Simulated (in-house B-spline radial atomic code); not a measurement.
## Ionising Pa VIII (Pa7+) with different functionals

Computed with a B-spline radial code for spherical atoms: four-component Dirac-Coulomb Hamiltonian, Fermi nucleus of rms radius 5.69952 fm, spin-restricted, spherical fractional occupations for the functionals, and exact exchange of hybrids averaged over the configuration. The ionisation energy is the difference of two self-consistent energies, [Xe] 4f14 5d10 6s2 6p4 → [Xe] 4f14 5d10 6s2 6p3, without Breit or QED terms; ε is the level of the shell that loses the electron (mean over j). The electron is taken from both j subshells in proportion to 2j + 1, so the result is a j average, not the step between ground levels.

```
 method                    rung  ΔSCF (eV)  -ε(6p) (eV)
  B97-1           global hybrid     103.42        98.18
  HSE06  range-separated hybrid     103.44        98.05
  wB97X  range-separated hybrid     103.25       100.92
LC-wPBE  range-separated hybrid     103.53       101.53
```

(1) Among the functionals, which spreads more, the ΔSCF values or the orbital energies?

(2) How do they compare with the NIST value?

Results:

(1) The orbital energies: ΔSCF values span about 0.27 eV and the orbital energies 3.48 eV; here energy differences depend much less on the functional than eigenvalues do.

(2) NIST lists 99 eV ± 2.1 (tabulated theory, ground level to ground level). Errors run from +4.35 to +4.63 eV. The correlated functionals all miss on the same side by more than they spread, so the cause is common to them (Breit-QED terms, spin polarisation, the choice among j levels, multiplet and fine-structure energies, or a listed next ion that isn't the cheapest removal here) and closeness doesn't rank the functionals.

Time and hardware: 4 timed runs behind this took 3.6 to 11 s of wall time each, on one thread (processor not recorded).
